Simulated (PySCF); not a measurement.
# C₆ coefficients of unlike pairs at UHF

Calculated with PySCF 2.14 from the dipole response of each species, C₆(A,B) = (3/π) ∫ α_A(iu) α_B(iu) du, in atomic units, from isotropic polarisabilities. For ions this is the dispersion term alone; charge-induced terms of lower order in 1/R come first.

```json
{"species": "Li⁺", "configuration": "1s2 (1S)", "basis": "aug-cc-pCVQZ-DK (9s8p6d4f2g)", "relativity": "spin-free X2C", "α (bohr³)": "0.1892", "C₆ (like pair)": "0.07638"}
{"species": "Pt", "configuration": "[Xe] 4f14 5d9 6s1 (3D)", "basis": "aug-cc-pwCVTZ-PP with ECP60MDF (8s8p7d4f3g)", "relativity": "core potential", "α (bohr³)": "53.49", "C₆ (like pair)": "493.3"}
{"species": "At", "configuration": "[Xe] 4f14 5d10 6s2 6p5 (2P)", "basis": "def2-TZVPPD with the def2 core potential (60 electrons) (7s6p4d2f)", "relativity": "core potential", "α (bohr³)": "38.27", "C₆ (like pair)": "468.8"}
{"species": "Ge³⁺", "configuration": "[Ar] 3d10 4s1 (2S)", "basis": "aug-cc-pVTZ-PP with one added diffuse shell each of s, d, f type with ECP10MDF (7s5p5d3f)", "relativity": "core potential", "α (bohr³)": "7.323", "C₆ (like pair)": "16.51"}
```

Question: Estimate C₆ for Ge³⁺ with Li⁺.

Answer: The integral gives 0.8086. The combination rule 2 C_A C_B / (C_A α_B/α_A + C_B α_A/α_B) gives 0.7453 and the geometric mean 1.123.

No spin-orbit coupling is included.

The other pairs:

```csv
pair,C₆
"Pt, Li⁺",4.133
"At, Pt",470.3
"At, Li⁺",4.415
"Ge³⁺, Pt",88.55
"Ge³⁺, At",87.90
```
